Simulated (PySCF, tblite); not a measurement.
Isomers of C3H7NSi. Level: GFN2-xTB in tblite, geometry and Hessian alike; calculated harmonic values, unscaled, isolated species. The method is semi-empirical: single wavenumbers can be off by several per cent or more. Modes of hydrogen on silicon can be 10 to 20 % off. One conformer each.

Electronic energies: PBE0/pcSseg-1 single points on the GFN2-xTB geometries (PySCF, gas phase).

```json
{"SMILES": "C=C[SiH2]N=C", "electronic energy, lowest = 0 (kcal/mol)": "24.5"}
{"SMILES": "[SiH3]NC1C=C1", "electronic energy, lowest = 0 (kcal/mol)": "53.9"}
{"SMILES": "[H]/N=C\\[C@@H]1C[SiH2]1", "electronic energy, lowest = 0 (kcal/mol)": "35.8"}
{"SMILES": "CC[SiH2]C#N", "electronic energy, lowest = 0 (kcal/mol)": "0.0"}
{"SMILES": "[H]/N=C/C(=C)[SiH3]", "electronic energy, lowest = 0 (kcal/mol)": "27.0"}
{"SMILES": "C=N[SiH]1CC1", "electronic energy, lowest = 0 (kcal/mol)": "30.8"}
{"SMILES": "C[C@H]([SiH3])C#N", "electronic energy, lowest = 0 (kcal/mol)": "10.8"}
```

**Question.** How do GFN2-xTB zero-point energies change the relative energies?

**Answer.** 
```json
{"SMILES": "CC[SiH2]C#N", "ZPE (kcal/mol)": "56.1", "of it from modes above 1550 cm⁻¹": "31.3", "electronic (kcal/mol)": "0.0", "with ZPE, lowest = 0 (kcal/mol)": "0.0", "lowest mode (cm⁻¹)": "55", "rings": "0"}
{"SMILES": "C[C@H]([SiH3])C#N", "ZPE (kcal/mol)": "54.6", "of it from modes above 1550 cm⁻¹": "30.4", "electronic (kcal/mol)": "10.8", "with ZPE, lowest = 0 (kcal/mol)": "9.3", "lowest mode (cm⁻¹)": "109", "rings": "0"}
{"SMILES": "C=C[SiH2]N=C", "ZPE (kcal/mol)": "54.4", "of it from modes above 1550 cm⁻¹": "32.7", "electronic (kcal/mol)": "24.5", "with ZPE, lowest = 0 (kcal/mol)": "22.8", "lowest mode (cm⁻¹)": "37", "rings": "0"}
{"SMILES": "[H]/N=C/C(=C)[SiH3]", "ZPE (kcal/mol)": "53.7", "of it from modes above 1550 cm⁻¹": "32.1", "electronic (kcal/mol)": "27.0", "with ZPE, lowest = 0 (kcal/mol)": "24.7", "lowest mode (cm⁻¹)": "120", "rings": "0"}
{"SMILES": "C=N[SiH]1CC1", "ZPE (kcal/mol)": "57.1", "of it from modes above 1550 cm⁻¹": "31.8", "electronic (kcal/mol)": "30.8", "with ZPE, lowest = 0 (kcal/mol)": "31.7", "lowest mode (cm⁻¹)": "121", "rings": "1"}
{"SMILES": "[H]/N=C\\[C@@H]1C[SiH2]1", "ZPE (kcal/mol)": "56.4", "of it from modes above 1550 cm⁻¹": "31.3", "electronic (kcal/mol)": "35.8", "with ZPE, lowest = 0 (kcal/mol)": "36.2", "lowest mode (cm⁻¹)": "112", "rings": "1"}
{"SMILES": "[SiH3]NC1C=C1", "ZPE (kcal/mol)": "53.7", "of it from modes above 1550 cm⁻¹": "30.4", "electronic (kcal/mol)": "53.9", "with ZPE, lowest = 0 (kcal/mol)": "51.4", "lowest mode (cm⁻¹)": "54", "rings": "1"}
```

The zero-point energies span 3.4 kcal/mol, from `[SiH3]NC1C=C1` to `C=N[SiH]1CC1`. The order is unchanged.

**Question.** And how do the electronic energies of GFN2-xTB itself compare?

**Answer.** `CC[SiH2]C#N` 11.4; `C[C@H]([SiH3])C#N` 0.0; `C=C[SiH2]N=C` 15.7; `[H]/N=C/C(=C)[SiH3]` 19.0; `C=N[SiH]1CC1` 24.6; `[H]/N=C\[C@@H]1C[SiH2]1` 27.9; `[SiH3]NC1C=C1` 24.8 kcal/mol, lowest = 0. Against the energies above, taken from the same isomer `CC[SiH2]C#N`, the largest difference is 40.5 kcal/mol.

**Question.** What do entropy and thermal enthalpy add at 298.15 K and 1 bar (rigid rotor, harmonic oscillator, one conformer each)?

**Answer.** 
```csv
SMILES,point group,symmetry number,S (cal/(mol K)),H − H(0) (kcal/mol),ZPE + H − H(0) − TS (kcal/mol)
CC[SiH2]C#N,C1,1,83.6,5.20,36.4
C[C@H]([SiH3])C#N,C1,1,81.9,5.12,35.3
C=C[SiH2]N=C,C1,1,84.5,5.26,34.4
[H]/N=C/C(=C)[SiH3],Cs,1,80.7,4.99,34.7
C=N[SiH]1CC1,Cs,1,78.3,4.67,38.4
[H]/N=C\[C@@H]1C[SiH2]1,C1,1,77.5,4.56,37.8
[SiH3]NC1C=C1,C1,1,80.9,4.92,34.5
```

Wall time of the runs with 12 atoms in the input: PBE0/pcSseg-1 NMR shielding in PySCF (7 runs), 14 to 38 s each. They ran on one thread of various Arm Neoverse and Intel Xeon processors. The hosts were shared with other jobs, which can slow a run.
